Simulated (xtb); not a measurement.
pyridine (C5H5N), SMILES c1ccncc1. All values are semi-empirical tight-binding results from xtb (GFN2-xTB unless named), good for trends rather than for accurate numbers. The structure is a stationary point at GFN2-xTB.

Q: Estimate the properties. (Estimate from the structure and the level; the computed values follow.)

A: 
```
Item                                             Result
----------------------------------------  -------------
point group as xtb finds it                         C2v
orbital gap                                     3.21 eV
dipole moment                                    2.10 D
zero-point energy                         53.7 kcal/mol
G − E(el) at 298.15 K (modified RRHO)     36.8 kcal/mol
static polarisability (D4 model)             63.3 bohr³
solvation energy, GFN2-xTB/ALPB(water)    -2.5 kcal/mol
solvation energy, GFN2-xTB/ALPB(acetone)  -5.2 kcal/mol
```

Q: Give the IR lines (harmonic; lines under 4 % of the strongest left out, lines within 3 cm⁻¹ merged). (An estimate is asked for; the answer gives what the named calculation found.)

A: ν (cm⁻¹): 581 (w), 687 (m), 720 (w), 986 (w), 1101 (w), 1409 (w), 1450 (w), 1574 (w), 1582 (s), 3054 (s), 3069 (m), 3090 (vs) (against the strongest line: vs over 80 %, s over 45 %, m over 15 %, w over 4 %, vw less)
